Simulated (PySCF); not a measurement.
Mean harmonic wavenumber (cm⁻¹) of eight silicon and germanium compounds: PBE-D3(BJ) beside ωB97X-D3(BJ), computed with PySCF for isolated molecules in the bases named; differences from unrounded values. The eight are the first of their class met in an unordered collection, after screening for sound electronic states; none was chosen by its value. Each level has its own optimised geometry.

```json
[
 {"molecule": "C2H12N2Si2, SMILES C[Si@H](N([SiH3])C)N", "basis": "def2-SVP", "ωB97X-D3(BJ)": "1307", "PBE-D3(BJ)": "1254", "difference": "-53"},
 {"molecule": "ethyl(silyl)silane (C2H10Si2), SMILES CC[SiH2][SiH3]", "basis": "def2-SVP", "ωB97X-D3(BJ)": "1319", "PBE-D3(BJ)": "1265", "difference": "-54"},
 {"molecule": "Si(F)(Br)(NH2)2 (BrFH₄N₂Si), SMILES N[Si](N)(Br)F", "basis": "def2-SVP", "ωB97X-D3(BJ)": "1205", "PBE-D3(BJ)": "___", "difference": "___"},
 {"molecule": "Si(Cl)2(GeH3)(OH) (Cl2GeH4OSi), SMILES [Si]([GeH3])(Cl)(O)Cl", "basis": "def2-SVP", "ωB97X-D3(BJ)": "887", "PBE-D3(BJ)": "___", "difference": "___"},
 {"molecule": "Cl2GeH4Si, SMILES [GeH3][SiH](Cl)Cl", "basis": "def2-SVP", "ωB97X-D3(BJ)": "895", "PBE-D3(BJ)": "845", "difference": "-50"},
 {"molecule": "GeH7NOSi, SMILES [NH]([GeH2][OH])[SiH3]", "basis": "def2-SVP", "ωB97X-D3(BJ)": "1170", "PBE-D3(BJ)": "___", "difference": "___"},
 {"molecule": "C₄H₉FSi, SMILES C(=C(\\[SiH2]C)F)/C", "basis": "def2-SVP", "ωB97X-D3(BJ)": "1324", "PBE-D3(BJ)": "1271", "difference": "-53"},
 {"molecule": "C4H9NSi, SMILES CN=C1C[SiH2]C1", "basis": "def2-SVP", "ωB97X-D3(BJ)": "1360", "PBE-D3(BJ)": "1302", "difference": "-58"}
]
```

Question: Complete the blanks. (Estimate from the structure and the level; the computed values follow.)

Answer: 
- Si(Cl)2(GeH3)(OH) (Cl2GeH4OSi), SMILES [Si]([GeH3])(Cl)(O)Cl, PBE-D3(BJ): 842
- Si(Cl)2(GeH3)(OH) (Cl2GeH4OSi), SMILES [Si]([GeH3])(Cl)(O)Cl, difference: -45
- GeH7NOSi, SMILES [NH]([GeH2][OH])[SiH3], PBE-D3(BJ): 1115
- GeH7NOSi, SMILES [NH]([GeH2][OH])[SiH3], difference: -55
- Si(F)(Br)(NH2)2 (BrFH₄N₂Si), SMILES N[Si](N)(Br)F, PBE-D3(BJ): 1163
- Si(F)(Br)(NH2)2 (BrFH₄N₂Si), SMILES N[Si](N)(Br)F, difference: -42

PBE-D3(BJ) lies below ωB97X-D3(BJ) in 8 and above it in 0 of the eight; the mean signed difference is -51 and the largest -58 cm⁻¹.
